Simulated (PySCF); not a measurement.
A series of related compounds: SMILES C#[C][Ga]([C]#C)[C]#C, C$_{6}$H$_{3}$Ga; SMILES [OH][Ga]([OH])[OH], GaH$_{3}$O$_{3}$; SMILES [F][Ga]([F])[F], F$_{3}$Ga; `[GaH3]`, GaH$_{3}$; SMILES C[O][Ga]([O]C)[O]C, C$_{3}$H$_{9}$GaO$_{3}$; Ga(NCO)3 (SMILES O=C=[N][Ga]([N]=C=O)[N]=C=O); SMILES [Cl][Ga]([Cl])[Cl], Cl$_{3}$Ga; `[CH3][Ga]([CH3])[CH3]`, C$_{3}$H$_{9}$Ga.

PySCF 2.14.0 with density-fitted response routines calculation with PBE0-D3(BJ)/def2-SVP geometry and σ from GIAO-B3LYP/pcSseg-1 (pcSseg-2 on Ga); one conformer, in vacuum, one averaged value for each set of equivalent atoms, no relativistic terms.

References, each an isolated molecule treated in the same way: $^{71}$Ga against [Ga(H2O)6]3+.

Q: How does the $^{71}$Ga shift change along the series?

A: 
```csv
compound,change,δ (ppm),HOMO–LUMO gap (eV)
Ga(CCH)3,ligand (all three): Me to CCH,411,5.43
Ga(OH)3,ligand (all three): Me to OH,359,7.45
GaF3,ligand (all three): Me to F,157,8.71
GaH3,ligand (all three): Me to H,688,6.25
Ga(OMe)3,ligand (all three): Me to OMe,299,6.61
Ga(NCO)3,ligand (all three): Me to NCO,223,6.45
GaCl3,ligand (all three): Me to Cl,427,6.80
GaMe3,base,873,6.39
```

Relativistic effects, spin–orbit coupling among them, are left out; they matter for Ga and for the light atoms bonded to it.

Cost: 8 timed runs behind this (B3LYP/pcSseg-1 Ga:pcSseg-2 NMR shielding; inputs of 4 to 16 atoms) needed 1 to 54 s of wall time each (median 12 s), on one thread of various Arm Neoverse processors (where recorded). Some hosts were shared, so the times are rough.
